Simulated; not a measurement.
Reactions of `C[CH]([AlH2])[GeH3]`.

Isolated molecules relaxed with PBE0-D4/def2-TZVP; ΔE leaves out vibrations. CCSD(T)/CBS adds triple-zeta CCSD(T) − MP2 to the extrapolated MP2 energy (def2 sets, frozen cores). This one scheme is used for every species, atoms too. DFT in def2-TZVPP. No spin–orbit coupling; open shells (•) take unrestricted orbitals. Spin–orbit coupling would lower the free atoms: a little for Al, C; clearly for Ge. Bonds to Br, Ge are less sure, by a few kJ/mol each and by 10 to 20 or more in all where they break to atoms, as the def2 sets lack core-valence functions. Scalar relativity is left out up to krypton. Each species was taken in one conformer, which may not be the lowest. Close contacts that the SMILES don't draw, and that count in the energies: Cl···B 2.18 Å in `[AlH2][BH]CCl`; Cl···Al 2.56 Å in `C[CH]([AlH2])[SiH2]Cl`.

| reaction | B2PLYP (kcal/mol) | HF/CBS(def2) (kcal/mol) |
| --- | --- | --- |
| `C[CH]([AlH2])[GeH3]` + `BCCl` → `[AlH2][BH]CCl` + `C[CH2][GeH3]` | 4.9 | 9.1 |
| `C[CH]([AlH2])[GeH3]` + `[OH][AlH][Cl]` → `C[O][AlH][Cl]` + `[AlH2][CH2][GeH3]` | 7.6 | 4.0 |
| `C[CH]([AlH2])[GeH3]` → Al• + 2 C• + Ge• + 9 H• | 977.1 | 748.6 |
| `C[CH]([AlH2])[GeH3]` + HBr → `C[CH]([GeH3])Br` + `[AlH3]` | 11.0 | 9.5 |
| `C[CH]([AlH2])[GeH3]` → `[CH3][AlH][CH2][GeH3]` | -16.4 | -15.8 |
| `C[CH]([AlH2])[GeH3]` + `C=C[SiH2]S` → `C=C[SiH2][S][GeH3]` + `C[CH2][AlH2]` | -13.8 | -15.0 |
| `C[CH]([AlH2])[GeH3]` + `F[SiH]1BO1` → `[GeH3][SiH]1BO1` + `C[CH](F)[AlH2]` | 48.2 | 49.8 |
| `C[CH]([AlH2])[GeH3]` + `CCBCN` → `CC[BH][GeH3]` + `C[CH]([AlH2])CN` | 11.0 | 11.4 |
| `C[CH]([AlH2])[GeH3]` → `C[CH2][AlH2]` + `[GeH2]` | 35.8 | 29.3 |
| `C[CH]([AlH2])[GeH3]` + `F[SiH](Cl)C#C[SiH2]Cl` → `F[SiH](Cl)C#[C][GeH3]` + `C[CH]([AlH2])[SiH2]Cl` | -5.4 | -3.6 |

Q: Give the CCSD(T)/CBS values in the same order. (Best estimate.)

A: the program gave: 4.8, 9.9, 993.3, 11.5, -15.4, -13.1, 50.7, 10.6, 40.0, -5.9 kcal/mol.

Largest T1 diagnostic: 0.018, for Al•.

Wall times of runs on species here (2 to 15 atoms): PBE0-D4/def2-TZVPP single point (24 runs), 0.35 to 10 s each on 2 to 4 threads, plus one NVIDIA H100 GPU for 2 of the runs; PBE0-D4/def2-TZVP vibrational analysis (17 runs), 3 s to 3.6 min each on 2 to 4 threads, plus one NVIDIA H100 GPU for 3 of the runs. They ran on various AMD EPYC and Arm Neoverse processors (where recorded). Some hosts and some GPUs were shared with other jobs. The program was a development build.
